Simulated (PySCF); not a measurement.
The PySCF input:
```python
from pyscf import gto, scf, mp

mol = gto.M(
    atom='''
N     1.803892    0.386268   -0.224428
C     0.556944    0.177002    0.492213
C    -0.554922   -0.184469   -0.491756
N    -1.759348   -0.550724    0.234509
H     2.552318    0.599947    0.425329
H     1.714755    1.170961   -0.862384
H     0.238868    1.053641    1.084956
H     0.696963   -0.659102    1.180802
H    -0.234142   -1.049638   -1.076059
H    -0.702784    0.659142   -1.189946
H    -2.493257   -0.818000   -0.411963
H    -2.096663    0.239043    0.775954
''',
    basis='sto-3g',
    charge=1,
    spin=1,
    verbose=4,
)

mf = scf.UHF(mol)
mf.kernel()

pt = mp.MP2(mf)
pt.kernel()
print('E(MP2) = %.10f' % pt.e_tot)
```

### Question
Estimate the number of basis functions that MP2/STO-3G (PySCF) returns for this input.

### Answer
28

### Question
What SCF-reference Mulliken (on the basis functions themselves) charges in atom order does MP2/STO-3G give?

### Answer
N1 -0.25, C2 -0.01, C3 -0.01, N4 -0.25, H5 0.27, H6 0.26, H7 0.12, H8 0.12, H9 0.12, H10 0.12, H11 0.27, H12 0.26

### Question
Predict the total energy from MP2/STO-3G.

### Answer
-186.8722 Eh

These values belong to the state on which the SCF converged, which isn't shown to be the lowest.
